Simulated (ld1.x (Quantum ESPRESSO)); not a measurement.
**Pseudopotential generation for nickel: PAW, PBE, scalar-relativistic.**

```
Element                 : Ni
Generator               : ld1.x (Quantum ESPRESSO) 7.5
Type                    : PAW
Functional              : PBE
Relativity              : scalar-relativistic
Frozen core             : [Ne]
Valence charge          : 18
Reference configuration : 3s2 3p6 3d8 4s1 4p0 (charge +1)
Partial waves           : 3s (bound): rcut 1.05, rcutus 1.30 bohr; 4s (bound): rcut 1.05, rcutus 1.30 bohr; 3p (bound): rcut 1.10, rcutus 1.40 bohr; 4p (bound, empty): rcut 1.10, rcutus 1.40 bohr; 3d (bound): rcut 1.50, rcutus 1.65 bohr; 3d channel at 1.45 Ry: rcut 1.50, rcutus 1.65 bohr
Local potential         : all-electron potential smoothed inside 1.10 bohr (lloc = -1)
Core correction         : a·sin(br)/r model core, default radius (ld1.x builds one for every PAW set, though the input has nlcc=.false.)
Augmentation charge     : PSQ, inside the norm-conserving radii
```

**Question.** Is a potential produced?

**Answer.** No. ld1.x (Quantum ESPRESSO) 7.5 stopped with "find_q: problem finding q": no Bessel wave vectors were found for the pseudised augmentation function at its matching radius.

Time and hardware: the run behind this lasted 0.63 s of wall time on one thread (processor not recorded).
